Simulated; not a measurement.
Abridged output of a molecular run:

```
Functional definition: HF
1274 factors; integrals over basis functions are off by at most 1.2e-3 eV
mean field evaluation 1: about -15016.0126 eV, gradient 3.9e1 eV
mean field evaluation 2: about -15016.0301 eV, gradient 3.9e1 eV
mean field evaluation 4: about -15019.8293 eV, gradient 3.2e0 eV
mean field evaluation 8: about -15019.8759 eV, gradient 2.4e-4 eV
mean field -15019.87590160 eV, -551.9702585461 hartree, gradient 9.9e-6 eV, S^2 0.000000; 0 other end points of the search recorded, 0 dependent functions left out
10 core orbitals not correlated: weight in the atoms' cores, before any rotation towards them, 1.000 or more for the frozen orbitals, at most 0.000 for the correlated occupied ones
reference -15019.87590160 eV, -551.9702585461 hartree; 22, 22 occupied and 78, 78 virtual orbitals, 1274 factors
second order -14.48028291 eV of doubles, -0.00000000 eV of singles
cycle   1  -15.18743668 eV  change   -7.1e-1 eV  update   9.9e-2
cycle   2  -15.59952284 eV  change   -4.1e-1 eV  update   3.1e-2
cycle   3  -15.70092100 eV  change   -1.0e-1 eV  update   1.8e-2
cycle   4  -15.70190599 eV  change   -9.8e-4 eV  update   5.5e-3
cycle   5  -15.69930288 eV  change    2.6e-3 eV  update   2.7e-3
cycle   6  -15.69914108 eV  change    1.6e-4 eV  update   9.6e-4
cycle   7  -15.69895935 eV  change    1.8e-4 eV  update   3.5e-4
cycle   8  -15.69899831 eV  change   -3.9e-5 eV  update   1.2e-4
cycle   9  -15.69902350 eV  change   -2.5e-5 eV  update   4.1e-5
perturbative correction -0.47651815 eV, -0.0175117191 hartree
Total energy: -15036.05144325 eV, -552.5646987376 hartree
```

Its atoms:

```xyz
10

C    -1.4555    0.4836    0.7896
In    0.3719   -0.1474   -0.1319
N     1.0082    0.5977   -1.8953
Te    2.1411   -1.8462    1.0018
H    -1.2425    0.8995    1.7747
H    -1.9484    1.2384    0.1765
H    -2.1183   -0.3741    0.9093
H     1.7443    0.1407   -2.4100
H     0.3514    1.0201   -2.5332
H     1.1478   -2.0123    2.3186
```

(1) Which basis set was used?
A. def2-SVP
B. def2-TZVPP
C. cc-pV(T+d)Z
D. def2-QZVPP

(2) Write the keys of the input that set method, charge and spin (a neutral closed shell needs none for the last two).

Answers

(1) A. It gives 110 functions.

(2) 
```yaml
correlation: {method: ccsd_t}
```

Wall-clock times of runs on this molecule (10 atoms): CCSD(T)/def2-SVP single point, 10 s; CCSD(T)/def2-TZVPP single point, 16 s. They ran on one NVIDIA H100 GPU, with 2 threads of AMD EPYC 7R13. The hosts and some GPUs were shared with other jobs. The program was a development build.
